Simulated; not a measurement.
Results of a calculation; reference values are marked as such.
All-electron atom: Ir XXV in [Kr] 4d8 4f9 (not the ground configuration).

Code: a radial shooting solver on a logarithmic mesh with Libxc functionals. Model: Dirac Kohn-Sham, PBEsol, spin-unpolarised, spherical densities, point nucleus; open shells fill j = l - 1/2 first.

Energy parts (eV):
part                       energy
total                  -478561.75
kinetic                 546436.44
electron-nucleus      -1162928.55
Hartree                 146512.39
exchange-correlation     -8582.03

Orbitals (lengths in bohr, moments of r in powers of bohr):
| orbital | occ. | eigenvalue (eV) | <1/r> | <r> | <r^4> |
|---|---|---|---|---|---|
| 1s1/2 | 2 | -76727.95 | 92.23 | 0.01744 | 4.811e-07 |
| 2s1/2 | 2 | -14013.34 | 22.58 | 0.07295 | 0.00007077 |
| 2p1/2 | 2 | -13455.16 | 22.53 | 0.06017 | 0.00004230 |
| 2p3/2 | 4 | -11827.51 | 18.59 | 0.06847 | 0.00006387 |
| 3s1/2 | 2 | -3823.180 | 8.303 | 0.1896 | 0.002568 |
| 3p1/2 | 2 | -3573.880 | 8.215 | 0.1797 | 0.002247 |
| 3p3/2 | 4 | -3215.876 | 7.193 | 0.1949 | 0.003039 |
| 3d3/2 | 4 | -2800.975 | 7.089 | 0.1699 | 0.002025 |
| 3d5/2 | 6 | -2723.448 | 6.852 | 0.1746 | 0.002218 |
| 4s1/2 | 2 | -1338.781 | 3.613 | 0.4117 | 0.05186 |
| 4p1/2 | 2 | -1232.405 | 3.516 | 0.4125 | 0.05415 |
| 4p3/2 | 4 | -1140.377 | 3.174 | 0.4412 | 0.07015 |
| 4d3/2 | 4 | -965.5095 | 3.009 | 0.4415 | 0.07583 |
| 4d5/2 | 4 | -947.3632 | 2.932 | 0.4501 | 0.08148 |
| 4f5/2 | 6 | -724.2296 | 2.676 | 0.4411 | 0.08605 |
| 4f7/2 | 3 | -719.8606 | 2.649 | 0.4449 | 0.08864 |

The highest occupied level is 4f7/2 at -719.86 eV. Summed over all electrons, <r^2> = 6.243 bohr^2, which gives a Langevin (diamagnetic) susceptibility term of -4.94 x 10^-6 cm^3/mol. The density falls to 0.001 e/bohr^3 at r = 1.36 bohr.

Time and hardware: the calculation behind this took 0.18 s (wall time) on one thread of Arm Neoverse N1. The host was shared with other jobs, which can slow a run.
